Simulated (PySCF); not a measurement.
NQR parameters of WO2(CH2SiH3)2 (SMILES [O]=[W](=[O])([CH2][SiH3])[CH2][SiH3])

Geometry:
```csv
atom,x (Å),y (Å),z (Å)
W1,0.490,-0.026,0.131
O2,0.777,-0.165,1.806
O3,1.963,0.042,-0.723
C4,-0.574,1.748,-0.219
Si5,0.276,3.400,0.140
H6,-0.856,1.736,-1.291
H7,-1.499,1.697,0.387
H8,0.642,3.475,1.584
H9,1.502,3.531,-0.697
H10,-0.658,4.523,-0.182
C11,-0.562,-1.731,-0.489
Si12,0.040,-3.387,0.202
H13,-1.611,-1.590,-0.160
H14,-0.541,-1.766,-1.594
H15,1.511,-3.530,-0.005
H16,-0.270,-3.444,1.660
H17,-0.660,-4.514,-0.490
```

Method: field gradients with picture change at PBE0/pcSseg-1 (x2c-TZVPall-2c with s functions decontracted on W, pcSseg-1 with s functions decontracted on Si), two-component X2C with spin–orbit coupling (screened-nuclear two-electron part), no solvent, Gaussian nuclear model, PBE0-D3(BJ)/def2-SVP geometry; PySCF integrals, density fitting.

Quadrupole moments (barn): 17O -0.02558.

**Question.** Give Vzz, the asymmetry η and eQq/h.

**Answer.** 
```json
{"nucleus": "17O", "atoms": "O2/O3", "Vzz (au)": "-0.573", "η": "0.72", "eQq/h (MHz)": "3.44"}
```

**Question.** What do the heavy atoms' gradients become without picture change?

**Answer.** 
```
atoms  with picture change  without
   W1                2.603    2.916
```

Vzz in au. Without picture change the untransformed operator acts on decoupled orbitals, whose amplitude near the nucleus is too large.

Cost: the PySCF run behind this (17 atoms in its input) needed 12 min (wall time) on one thread of Arm Neoverse V2, with a peak memory of 2.3 GiB. The host was shared with other jobs, which can slow a run.
